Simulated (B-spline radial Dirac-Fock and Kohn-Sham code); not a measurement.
In the model described below, an N7 (4f7/2) vacancy in Th³⁺, configuration [Rn] 5f1, inside a Watson sphere of charge -3 and radius 1.6 Å (a model of the Madelung potential; inside it an electron's potential energy is raised by 27.0 eV), lives for 3.2 fs, which corresponds to a natural width of 0.204 eV. Out of 1000 such holes, about 0.42 decay by emitting a photon and the rest by ordinary Auger emission. The strongest X-ray line is N7-O5 at 247.4 eV, with 100 % of the radiative rate. The strongest electron group is N7-O3O5 near 52 eV, with 35 % of the non-radiative rate.

These are calculated numbers from a radial finite-basis atomic code; the model is one-electron (LDA, Dirac) transition rates at Dirac-Fock energies.
